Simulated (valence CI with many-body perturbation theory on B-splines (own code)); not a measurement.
# Am⁴⁵⁺: what each term of the Hamiltonian does

Computed by relativistic CI+MBPT: four valence electrons over a frozen Dirac-Fock core [Kr] 4d10, radial functions for each j: 8 s, 8 p, 9 d, 9 f, 6 g, 3 h, 2 i, with the one-electron correlation potential Σ1, the two-electron term Σ2, the three-electron term Σ3, Breit, model QED; selected CI, second order for the rest, scaled by the run's own slope (own B-spline code, finite nucleus).

The last digits are not significant, and no measured levels were compared; by estimate large intervals hold to a few tenths of a per cent, small ones and those within an open d or f shell to about a per cent. Core correlation moves these levels by up to 9600 cm⁻¹, and in measured spectra 5 to 20 % of such shifts remained as error; rates that hang on mixing are uncertain with them. Only levels of the ground parity were solved; by the run's estimate the other parity begins above the list, which can be wrong where configurations are misplaced.

Each rung adds one term. CI alone is the Dirac-Coulomb CI over the frozen core; QED comes last and gives the full result, which names the levels. Energies are above (4f5/2^4) J=4 on the same rung, in eV.

Levels are named by their leading jj configuration (3d3/2^4 stands for four electrons in 3d with j = 3/2), which in mixed levels can hold well under half, so a name can repeat and another be missing. Letters in brackets count levels of one name in rising energy.

```
                    Level  CI alone
            (4f5/2^4) J=2     5.989
  (4f5/2^3 4f7/2) J=5 [a]    13.538
  (4f5/2^3 4f7/2) J=4 [a]    17.240
            (4f5/2^4) J=0    18.126
  (4f5/2^3 4f7/2) J=1 [a]    18.206
  (4f5/2^3 4f7/2) J=6 [a]    18.794
      (4f5/2^3 4f7/2) J=7    20.275
  (4f5/2^3 4f7/2) J=3 [a]    20.032
  (4f5/2^3 4f7/2) J=2 [a]    20.468
      (4f5/2^3 4f7/2) J=8    21.244
  (4f5/2^3 4f7/2) J=3 [b]    21.167
  (4f5/2^3 4f7/2) J=2 [b]    22.396
  (4f5/2^3 4f7/2) J=5 [b]    24.937
  (4f5/2^3 4f7/2) J=4 [b]    28.197
  (4f5/2^3 4f7/2) J=1 [b]    30.571
(4f5/2^2 4f7/2^2) J=6 [a]    30.699
```

Problem. What do these energies become with core correlation, Breit and QED?

Solution. (4f5/2^4) J=2 5.866 (-0.1236); (4f5/2^3 4f7/2) J=5 [a] 13.474 (-0.0637); (4f5/2^3 4f7/2) J=4 [a] 17.103 (-0.1370); (4f5/2^4) J=0 17.811 (-0.3148); (4f5/2^3 4f7/2) J=1 [a] 18.234 (+0.0279); (4f5/2^3 4f7/2) J=6 [a] 18.322 (-0.4722); (4f5/2^3 4f7/2) J=7 19.537 (-0.7380); (4f5/2^3 4f7/2) J=3 [a] 19.851 (-0.1812); (4f5/2^3 4f7/2) J=2 [a] 20.237 (-0.2307); (4f5/2^3 4f7/2) J=8 20.314 (-0.9291); (4f5/2^3 4f7/2) J=3 [b] 20.938 (-0.2288); (4f5/2^3 4f7/2) J=2 [b] 22.063 (-0.3332); (4f5/2^3 4f7/2) J=5 [b] 24.308 (-0.6284); (4f5/2^3 4f7/2) J=4 [b] 27.592 (-0.6047); (4f5/2^3 4f7/2) J=1 [b] 30.203 (-0.3678); (4f5/2^2 4f7/2^2) J=6 [a] 30.438 (-0.2609).

Problem. How does the ionisation energy move along the ladder, and which term matters most?

Solution. CI alone 2239.8, + Σ1 2243.7, + Σ2 2254.7, + Σ3 2254.8, + Breit 2253.8, + QED 2253.9 eV. The largest step is Σ2, 11.0 eV. NIST lists 2240 ± 110 eV (theoretical).

Time and hardware: the run behind this needed 3.6 min of wall time on one thread of Intel Xeon at 2.3 GHz. The host was shared with other jobs, which can slow a run.
